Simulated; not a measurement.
The input (input.yaml):

```yaml
crystal:
  periodic: [false, false, false]
  atoms:
    - { symbol: B, position_ang: [-0.3572, -0.5488, 0.6146] }
    - { symbol: O, position_ang: [1.0542, 0.4297, 0.9458] }
    - { symbol: O, position_ang: [-1.4735, 0.1457, 1.0431] }
    - { symbol: O, position_ang: [-0.0344, -1.8356, 1.0172] }
    - { symbol: H, position_ang: [0.2851, 0.6461, -1.4512] }
    - { symbol: "N", position_ang: [-0.3742, -0.489, -1.1867] }
    - { symbol: H, position_ang: [1.1212, 1.1868, -0.0792] }
    - { symbol: O, position_ang: [0.9618, 1.708, -1.2324] }
    - { symbol: H, position_ang: [1.7846, -0.1839, 0.8693] }
    - { symbol: H, position_ang: [-1.3792, 0.4971, 1.9269] }
    - { symbol: H, position_ang: [-0.6358, -2.1853, 1.6682] }
    - { symbol: H, position_ang: [0.0802, -1.309, -1.559] }
    - { symbol: H, position_ang: [-1.3355, -0.4511, -1.4883] }
    - { symbol: H, position_ang: [0.3028, 2.3892, -1.0885] }
basis:
  gaussian: { orbitals: def2-SVP }
hamiltonian:
  xc: blyp
relax:
  f_tol: 0.15
  max_steps: 25
  restrain:
    - { distance: [0, 5], at: 2.85, k: 30.0 }
    - { distance: [4, 7], at: 2.27, k: 30.0 }
    - { distance: [6, 1], at: 2.27, k: 30.0 }
    - { distance: [0, 1], at: 1.5, k: 30.0 }
    - { distance: [4, 5], at: 1.02, k: 30.0 }
    - { distance: [6, 7], at: 0.97, k: 30.0 }
output:
  orbitals: {}
```

Launched with:

```bash
$ dft run input.yaml --threads 4 --pin off --max-ram 5120MiB --backend cpu --events-out ev --progress --plain --runs-dir out
```

Hardware: 4 threads of Arm Neoverse N1, on a shared host.

**Question.** Roughly how long does this run take, and how much memory?

**Answer.** 22 s, with a peak of 0.17 GiB, for 9 ionic steps.
